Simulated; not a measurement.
CH5BN2O can be A, `NBNC=O`, or B, `C=NB(N)O`.

Computed with an electronic-structure code on PBE0-D4/def2-TZVP structures; ΔE is electronic, products minus reactants. CCSD(T)/CBS adds triple-zeta CCSD(T) − MP2 to the extrapolated MP2 energy (def2 sets, frozen cores). DFT in def2-TZVPP. One conformer a species, not always the lowest.

Question: Which isomer does CCSD(T)/CBS put lower? Give the gap. (Best estimate.)

Answer: The calculation gave: B, by 37.3 kJ/mol.

Question: Give E(B) − E(A) in kJ/mol with r2SCAN-D4, B2PLYP, PBE-D4, HF/def2-TZVPP, LDA (SPW92), CCSD(T)/def2-TZVPP, CCSD/def2-TZVPP. (Estimate.)

Answer: Computed: r2SCAN-D4 -19.8, B2PLYP -27.3, PBE-D4 -14.7, HF/def2-TZVPP -31.6, LDA (SPW92) -11.4, CCSD(T)/def2-TZVPP -35.3, CCSD/def2-TZVPP -37.1. None reverses the order clearly.

Question: Does the order hold for the free energy at 298.15 K (harmonic terms from PBE0-D4)? (Best estimate.)

Answer: The calculation gave: Yes: G(B) − G(A) = -41.3 kJ/mol, for one conformer each. Modes under 60 cm⁻¹, often nearly free rotors, make the harmonic entropy too high.

Largest T1 diagnostic: 0.015.

From r2SCAN to r2SCAN0 (25 % exact exchange), in def2-TZVPP and without D4, E(B) − E(A) moves by −4.2 kJ/mol. At CCSD(T), def2-SVP lies +12.3 kJ/mol from the extrapolated value and def2-TZVPP +2.0 kJ/mol.

Wall-clock times of runs on species here (10 atoms): PBE-D4/def2-TZVPP single point (2 runs), 2.1 to 5.5 s each; r2SCAN-D4/def2-TZVPP single point (2 runs), 3.8 to 11 s each; PBE0-D4/def2-TZVP relaxation (2 runs), 40 to 46 s each; PBE0-D4/def2-TZVP vibrational analysis (2 runs), 1.9 to 4.6 min each. They ran on 2 threads of AMD EPYC 9B14 or Arm Neoverse N1. The hosts were shared with other jobs. The program was a development build.
